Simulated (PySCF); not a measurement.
Predicted microwave data (PBE0/pcSseg-1 in PySCF (dipole) on a GFN2-xTB geometry, gas phase) for one isomer of C6H9NS2:

| Property | Result |
| --- | --- |
| Rotational constants | A = 1931, B = 829.5, C = 666.0 MHz |
| Dipole components | \|μa\| = 4.39 D, \|μb\| = 1.28 D, \|μc\| = 0.00 D |
| Inertial defect | -112.16 u·Å² |
| κ | -0.74 |

**Question.** Which structure is it? (One computed conformer of each.)
A. `[N:1]#[C:2][CH2:3][CH:4]1[S:5][CH2:6][CH2:7][CH2:8][S:9]1` with C2–C3–C4–S5 167°, C3–C4–S5–C6 -174°, C4–S5–C6–C7 -62°, S5–C6–C7–C8 69°, C6–C7–C8–S9 -69°
B. `[CH3:1][NH:2][c:3]1[cH:4][cH:5][s:6][c:7]1[S:8][CH3:9]` with C1–N2–C3–C4 28°, S6–C7–S8–C9 80°
C. `[CH3:1][S:2][c:3]1[cH:4][s:5][c:6]([CH2:7][NH2:8])[cH:9]1` with C1–S2–C3–C4 -1°, S5–C6–C7–N8 -84°, C6–C7–N8–H 61° and -57°
D. `[CH3:1][C@@H:2]1[S:3][CH2:4][CH2:5][C@@H:6]([C:7]#[N:8])[S:9]1` with C1–C2–S3–C4 175°, C2–S3–C4–C5 64°, S3–C4–C5–C6 -70°, C4–C5–C6–C7 -55°
E. `[CH3:1][C:2]([CH3:3])([CH3:4])[S:5][C:6](=[S:7])[C:8]#[N:9]` with C2–S5–C6–S7 180°

**Answer.** E. It is CC(C)(C)SC(=S)C#N, an asymmetric top, point group Cs. The candidates at the same level (rigid rotor, commonest isotopes):

```
                  SMILES  A (MHz)  B (MHz)  C (MHz)  μa (D)  μb (D)  μc (D)  Δ (u·Å²)  point group                        rotor
           CSc1csc(CN)c1     2723    632.3    538.7    1.51    1.06    0.59    -46.75           C1  near-prolate asymmetric top
C[C@@H]1SCC[C@@H](C#N)S1     1575     1107    881.4    0.56    1.33    1.89   -203.90           C1               asymmetric top
       CC(C)(C)SC(=S)C#N     1931    829.5    666.0    4.39    1.28    0.00   -112.16           Cs               asymmetric top
            N#CCC1SCCCS1     2065    840.5    656.2    4.61    0.91    0.48    -75.86           C1               asymmetric top
             CNc1ccsc1SC     1401     1121    681.9    1.61    0.81    1.04    -70.29           C1               asymmetric top
```

`N#CCC1SCCCS1` has A 7 % too high; `C[C@@H]1SCC[C@@H](C#N)S1` has B 33 % too high; `CNc1ccsc1SC` has B 35 % too high; `CSc1csc(CN)c1` has A 41 % too high. In the right answer the mirror of this Cs structure is the ab plane, so μc vanishes by symmetry. No structure here is proved a minimum.

Timing: 5 timed runs behind this (PBE0/pcSseg-1 NMR shielding; inputs of 18 atoms) took 39 s to 1.7 min of wall time each (median 48 s), on one thread of various Arm Neoverse and Intel Xeon processors (where recorded). Some hosts were shared, so the times are rough.
